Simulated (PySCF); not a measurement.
Species: (Me2Al-mu-PSiH3)2, C4H24Al2P2Si4.
Geometry (PBE0-D3(BJ)/def2-SVP, Å), atoms numbered from 1 in this order:
```
atom  x, y, z in Å
Al1   -0.5126    0.1767    1.7116
C2     0.9154    0.7451    2.9361
C3    -2.3665   -0.2117    2.2339
P4     0.3550   -1.6084    0.2643
Si5    2.1982   -2.6255    1.0224
Si6   -1.1643   -3.1931   -0.1687
Al7    0.7027   -0.1080   -1.6491
C8     2.6125    0.3424   -1.7550
C9    -0.4246   -0.6531   -3.1629
P10   -0.4488    1.5942   -0.2980
Si11   0.6890    3.5037   -0.0435
Si12  -2.4863    2.1026   -1.0691
H13    1.8676    0.9356    2.4141
H14    0.6409    1.6705    3.4706
H15    1.1095   -0.0252    3.7023
H16   -2.4014   -1.0525    2.9480
H17   -2.8313    0.6560    2.7321
H18   -3.0047   -0.4818    1.3764
H19    1.8845   -3.4250    2.2446
H20    3.1881   -1.5618    1.3581
H21    2.7620   -3.5322   -0.0224
H22   -1.4619   -3.9804    1.0650
H23   -2.3995   -2.5022   -0.6406
H24   -0.6661   -4.1165   -1.2315
H25    2.7921    1.1656   -2.4680
H26    3.0258    0.6520   -0.7812
H27    3.2024   -0.5228   -2.1035
H28   -0.4717    0.1397   -3.9291
H29   -0.0190   -1.5536   -3.6551
H30   -1.4612   -0.8821   -2.8653
H31    0.0047    4.3932    0.9423
H32    0.8070    4.2179   -1.3499
H33    2.0468    3.1449    0.4577
H34   -3.2169    0.8156   -1.2597
H35   -2.3882    2.8234   -2.3732
H36   -3.2204    2.9567   -0.0883
```

The closed-shell ground state was solved at several levels (PySCF, density fitting, gas phase, non-relativistic).

```
                          level  basis functions  HOMO (eV)  LUMO (eV)  gap (eV)  dipole (D)
B3LYP/pcSseg-1 (pcSseg-2 on Al)              418      -6.73      -0.88      5.85        0.18
  PBE/pcSseg-1 (pcSseg-2 on Al)              418      -5.85      -1.53      4.32        0.15
                B3LYP/def2-SVPD              464      -6.70      -0.91      5.79        0.19
```

Task: What might PBE0/pcSseg-1 (pcSseg-2 on Al) (418 basis functions) give for the same quantities?

Result: HOMO -6.94 eV, LUMO -0.78 eV, gap 6.16 eV, dipole 0.18 D.

Task: Over all these levels, which gives the widest orbital gap and which the narrowest?

Result: PBE0/pcSseg-1 (pcSseg-2 on Al) (global hybrid, 25 % exact exchange) has the widest, 6.16 eV, and PBE/pcSseg-1 (pcSseg-2 on Al) (GGA) the narrowest, 4.32 eV. The two share the basis. From the narrowest to the widest the HOMO moves by -1.09 eV and the LUMO by +0.75 eV.

Task: In the pcSseg-1 (pcSseg-2 on Al) basis, how does the gap go with the fixed share of exact exchange?

Result: PBE (0 %) 4.32 eV; B3LYP (20 %) 5.85 eV; PBE0 (25 %) 6.16 eV. Each rise in the share widens the gap here.

Task: How far do the dipole and the HOMO energy spread over the levels?

Result: The dipole runs from 0.15 to 0.19 D (mean 0.17 D) and the HOMO from -6.94 to -5.85 eV.

One conformer stands for the species.

Wall time of the runs with 36 atoms in the input: B3LYP/pcSseg-1 Al:pcSseg-2 NMR shielding, 2.2 min; PBE/pcSseg-1 Al:pcSseg-2 NMR shielding, 2.2 min; PBE0/pcSseg-1 Al:pcSseg-2 NMR shielding, 2.4 min; TDDFT B3LYP/def2-SVPD, 3.7 min. They ran on 2 threads of Intel Xeon 6975P-C. This isn't a like-for-like benchmark. The hosts were shared with other jobs, which can slow a run.
